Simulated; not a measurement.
Values are calculated unless marked as measured or tabulated.
Species: Bk II. Configuration: [Rn] 5f9 7s1. Code: a radial shooting solver on a logarithmic mesh with Libxc functionals. Model: Dirac Kohn-Sham, BLYP, spin-unpolarised, spherical densities, point nucleus; open shells fill j = l - 1/2 first.

Normalised radial functions P(r) = r R(r) (large component), r in bohr:

```
   r/bohr * 6s1/2, o 6p3/2, + 5f5/2 (the largest magnitude, 0.982, reaches the edge; | marks zero, & curves that meet)
 0.002163                             &  *
 0.003468                             &   *
 0.005604                             +o  *
 0.009056                             + o*
  0.01452                             &  o
  0.02346                         *   +   o
  0.03792                        *    +   o
  0.06079                            o|*+
  0.09825                       o     |     + *
   0.1575                           *o|           +
   0.2545                   *         |        o   +
   0.4114                         o + |           *
   0.6595       +          o          |    *
    1.066  * +                        |             o
    1.722          *   +              |                      o
    2.761                       + *   |         o
    4.463                            +* o
    7.154                             &
    11.56                             &
```

6s1/2: eigenvalue -60.364 eV, 5 radial nodes at r = 0.0139, 0.0581, 0.150, 0.328, 0.703 bohr, <r> = 1.33 bohr, 90 % of the charge inside 1.90 bohr. 6p3/2: eigenvalue -27.227 eV, 4 radial nodes at r = 0.0583, 0.163, 0.371, 0.831 bohr, <r> = 1.77 bohr, 90 % of the charge inside 2.58 bohr. 5f5/2: eigenvalue -10.340 eV, 1 radial node at r = 0.390 bohr, <r> = 1.23 bohr, 90 % of the charge inside 2.00 bohr.

Time and hardware: the run behind this took 0.24 s of wall time on one thread (processor not recorded).
